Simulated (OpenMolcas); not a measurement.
Ag2+ with 6 ligands (cyanide (C-bound)) in octahedral coordination (Oh). A charge of +0.667 e stands 2.8 Å behind each ligand. Ligand basis ANO-RCC-VDZP.

```yaml
Program: OpenMolcas 26.06
Method: "SS-CASPT2, IPEA 0.25 Eh, imaginary shift 0.1 Eh (closed shells correlated: 4s 4p and the ligand valence shells)"
Basis: ANO-RCC-VDZP [6s5p3d1f]
Scalar_Hamiltonian: DKH2, point nucleus
Active_space: 9 electrons in 5 orbitals (4d)
State_averaging: 2S+1 = 2 even, 5 roots
Spin-orbit_coupling: RASSI with atomic mean-field integrals over the reference wave functions
```

All ligands move together. At R = 2.32 Å |10Dq| is 23152 cm-1, and at R = 2.43 Å it is 18090 cm-1.

Q: A third run gives 32025 cm-1. What distance was it run at?

A: With a power law R^-n the two known points give n = -ln(18090 / 23152) / ln(2.43 / 2.32) = 5.33. Then R = 2.32 × (23152 / 32025)^(1/5.33) = 2.183 Å. The run was at 2.18 Å, so the estimate is off by +0.003 Å.

Roots that are degenerate in the reference are averaged as groups; the widest CASPT2 spread within a group is 98 cm-1 (the 3-fold group of multiplicity 2 near 18100 cm-1 above the lowest state of its run, R = 2.43). Shifts and gaps below about the spread of the groups concerned are not significant. Over all roots computed the reference weight is 0.56 to 0.57 in R = 2.18, 0.56 to 0.57 in R = 2.32, 0.57 in R = 2.43; a low but even weight reflects the number of correlated electrons. An orbital doublet at a regular site is open to a Jahn-Teller distortion, which this geometry leaves out. Ligand-to-metal charge-transfer states are missing. With one d shell and no ligand orbital active, 10Dq can be off by a tenth or more. No π* orbital is active, which lowers the field, and the bond length is a model value, so 10Dq can be off either way by tens of per cent, and charge-transfer states below the high d-d states are missing. The least metal-like active orbital is 73 % on the metal (Löwdin) and no ligand orbital is active, so the numbers are rough (holds for R = 2.18). The least metal-like active orbital is 78 % on the metal (Löwdin) and no ligand orbital is active, so the numbers are rough (holds for R = 2.32). The least metal-like active orbital is 81 % on the metal (Löwdin) and no ligand orbital is active, so the numbers are rough (holds for R = 2.43). No measured value stands beside these numbers; the geometry was imposed, not optimised, and the real ion may take another.

Run times: 3 timed runs behind this (inputs of 13 atoms) took 48 to 55 s of wall time each, on one thread of various AMD EPYC and Arm Neoverse processors. Launch command: `OMP_NUM_THREADS=1 MOLCAS_MEM=2457 MOLCAS_PROJECT=a pymolcas a.inp > a.log`. The hosts were shared, so the times are rough.
